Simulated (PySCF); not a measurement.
# A survey of 29Si NMR shifts

Gas phase, non-relativistic, equivalent nuclei averaged, single conformer. GFN2-xTB geometry; shielding tensors at PBE0/pcSseg-1 (GIAO); PySCF 2.14.

Shieldings were converted by a linear fit to measured shifts: 29Si (scatter 8.9 ppm rms, 25.8 ppm with the 6 outliers that the fit left out vs TMS, solution or neat liquid). Occasional misses reach two or three times the rms, and more in compound classes unlike the fitted ones.

Q: Give the 29Si shifts of `N#CCC#C[C@@H]1[SiH2][C@H]1[SiH2]Cl`, `[SiH3]N[SiH]1C=CC=C1`, `CC(=S)[C@@H](Cl)[C@H](Cl)[C@@H]1C[SiH2]1`, `O=S(=O)(O)[C@@H]1CO[SiH2]S1`, `O[Si@H](CCl)[SiH2]CCl`, `C#C[Si@@]1(N)CC[SiH2]1`.

A: 
```tsv
compound	environment	δ (ppm)
[N:1]#[C:2][CH2:3][C:4]#[C:5][C@@H:6]1[SiH2:7][C@H:8]1[SiH2:9][Cl:10]	Si9: silicon bonded to C, Cl, 2 H	-20.5
[N:1]#[C:2][CH2:3][C:4]#[C:5][C@@H:6]1[SiH2:7][C@H:8]1[SiH2:9][Cl:10]	Si7: silicon bonded to 2 C, 2 H, in a 3-membered ring	-113.9
[SiH3:1][NH:2][SiH:3]1[CH:4]=[CH:5][CH:6]=[CH:7]1	Si3: silicon bonded to 2 C, N, H, in a 5-membered ring	-22.0
[SiH3:1][NH:2][SiH:3]1[CH:4]=[CH:5][CH:6]=[CH:7]1	Si1: silicon bonded to N, 3 H	-51.3
CC(=S)[C@@H](Cl)[C@H](Cl)[C@@H]1C[SiH2]1	silicon bonded to 2 C, 2 H, in a 3-membered ring	-121.5
O=S(=O)(O)[C@@H]1CO[SiH2]S1	silicon bonded to O, S, 2 H, in a 5-membered ring	-3.3
[OH:1][Si@H:2]([CH2:3][Cl:4])[SiH2:5][CH2:6][Cl:7]	Si2: silicon bonded to C, O, Si, H	-15.8
[OH:1][Si@H:2]([CH2:3][Cl:4])[SiH2:5][CH2:6][Cl:7]	Si5: silicon bonded to C, Si, 2 H	-65.7
[CH:1]#[C:2][Si@@:3]1([NH2:4])[CH2:5][CH2:6][SiH2:7]1	Si3: silicon bonded to 2 C, N, Si, in a 4-membered ring	-15.8
[CH:1]#[C:2][Si@@:3]1([NH2:4])[CH2:5][CH2:6][SiH2:7]1	Si7: silicon bonded to C, Si, 2 H, in a 4-membered ring	-35.6
```

Run times: 6 timed runs behind this (PBE0/pcSseg-1 NMR shielding; inputs of 15 to 20 atoms) needed 49 s to 2.2 min of wall time each (median 59 s), on one thread of Arm Neoverse N1 or Arm Neoverse V2. The hosts were shared with other jobs.
